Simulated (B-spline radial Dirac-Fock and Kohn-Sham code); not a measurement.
**Photoemission from Md at 6000 eV, detector at θ = 54.7°, φ = 0°**

System: neutral mendelevium, configuration [Rn] 5f13 7s2. The computed values come from a radial finite-basis atomic code: Dirac-Hartree-Slater photoionisation with a Latter tail; cross sections with all multipoles, angular parameters from the dipole term and its interference with E2. Thresholds are orbital energies of the model. For linearly polarised light dσ/dΩ = σ/(4π) [1 + β P₂(cos θ) + (δ + γ cos²θ) sin θ cos φ], with θ from the polarisation vector and φ the angle between the beam and the projection of the electron momentum on the plane normal to the polarisation. The dipole factor is 1 + βP₂ and the non-dipole term is the rest of the bracket. Open shells are filled statistically over j.

```
subshell  threshold (eV)  σ (kb)     β      γ       δ  dipole factor  non-dipole term  dσ/dΩ (kb/sr)
   3p3/2          5539.5    48.9  0.73   0.33   0.159          1.001           +0.218           4.74
   3d3/2          4897.6    77.3  0.76  -0.38  -0.013          1.001           -0.115           5.45
   3d5/2          4616.0     102  1.02  -0.34   0.005          1.001           -0.088           7.41
      4s          1997.1    4.31  1.60   0.71  -0.006          1.001           +0.188          0.408
   4p1/2          1806.6    5.60  1.63   0.20  -0.018          1.001           +0.039          0.464
   4p3/2          1403.4    14.0  1.60  -0.04   0.004          1.001           -0.007           1.10
   4d3/2          1099.7    14.4  1.38   0.16   0.063          1.001           +0.095           1.26
   4d5/2          1028.1    19.1  1.37   0.29   0.053          1.001           +0.122           1.71
   4f5/2           626.5    6.43  1.04   0.94   0.208          1.001           +0.426          0.730
   4f7/2           606.3    7.79  1.00   0.98   0.211          1.001           +0.440          0.893
      5s           463.8    1.34  1.64   0.46  -0.008          1.001           +0.120          0.119
   5p1/2           383.6    1.62  1.71   0.07  -0.019          1.002           +0.003          0.130
   5p3/2           277.5    3.69  1.67  -0.05   0.007          1.001           -0.009          0.292
   5d3/2           159.1    3.08  1.44   0.26   0.061          1.001           +0.122          0.275
   5d5/2           143.3    4.00  1.40   0.39   0.053          1.001           +0.148          0.366
   5f5/2           12.28   0.743  1.05   0.97   0.199          1.001           +0.428         0.0845
   5f7/2            9.91   0.870  1.00   1.01   0.203          1.001           +0.441         0.0999
      6s           66.32   0.277  1.65   0.41  -0.008          1.001           +0.105         0.0244
   6p1/2           41.96   0.279  1.72   0.05  -0.018          1.002           -0.001         0.0222
   6p3/2           25.45   0.525  1.68  -0.05   0.007          1.001           -0.008         0.0415
      7s            5.70  0.0203  1.65   0.40  -0.008          1.001           +0.103        0.00178
```
